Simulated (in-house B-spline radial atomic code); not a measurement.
The outermost shell (largest non-relativistic mean radius) with and without relativity; Dirac values are averaged over j. Computed with a radial B-spline atomic code at the basis-set limit: non-relativistic Hartree-Fock and Dirac-Hartree-Fock, averages of the configuration (point nuclei without relativity, finite nuclei with it).

| ion | configuration | outermost shell | radius non-relativistic (bohr) | radius Dirac (bohr) | radius change (%) | level non-relativistic (eV) | level Dirac (eV) | spin-orbit splitting (eV) |
| --- | --- | --- | --- | --- | --- | --- | --- | --- |
| Ne6+ | [He] 2s2 | 2s | 0.71178 | 0.71064 | -0.15997 | -203.833 | -204.12 | - |
| Se6+ | [Ar] 3d10 | ? | ? | ? | ? | ? | ? | ? |
| Rh6+ | [Kr] 4d3 | ? | ? | ? | ? | ? | ? | ? |
| Ag6+ | [Kr] 4d5 | 4d | 1.1146 | 1.1206 | 0.53477 | -105.678 | -104.68 | 0.82012 |
| In6+ | [Kr] 4d7 | ? | ? | ? | ? | ? | ? | ? |
| Ba6+ | [Kr] 4d10 5s2 5p2 | 5p | 1.7216 | 1.6992 | -1.3067 | -84.169 | -85.014 | 2.8133 |
| At6+ | [Xe] 4f14 5d10 6s1 | 6s | 1.9451 | 1.7608 | -9.4758 | -76.846 | -85.465 | - |
| Cf6+ | [Rn] 5f6 | 6p | 1.5497 | 1.4635 | -5.5624 | -98.624 | -104.65 | 18.23 |
| Es6+ | [Rn] 5f7 | 6p | 1.5298 | 1.4405 | -5.8336 | -99.931 | -106.47 | 19.392 |
| Sg6+ | [Rn] 5f14 | 6p | 1.4118 | 1.3022 | -7.7593 | -108.276 | -118.87 | 29.3 |

(1) Fill in the row of Se6+.

(2) Fill in the row of Rh6+.

(3) Fill in the row of In6+.

Answers

(1) outermost shell: 3d; radius non-relativistic (bohr): 0.60966; radius Dirac (bohr): 0.61137; radius change (%): 0.27987; level non-relativistic (eV): -158.434; level Dirac (eV): -157.49; spin-orbit splitting (eV): 0.97921.

(2) outermost shell: 4d; radius non-relativistic (bohr): 1.2071; radius Dirac (bohr): 1.214; radius change (%): 0.56914; level non-relativistic (eV): -97.359; level Dirac (eV): -96.459; spin-orbit splitting (eV): 0.60024.

(3) outermost shell: 4d; radius non-relativistic (bohr): 1.0364; radius Dirac (bohr): 1.0416; radius change (%): 0.50415; level non-relativistic (eV): -113.956; level Dirac (eV): -112.86; spin-orbit splitting (eV): 1.0911.

Run times: 20 timed runs behind this needed 0.03 to 1.9 s of wall time each (median 0.3 s), on one thread (processor not recorded).
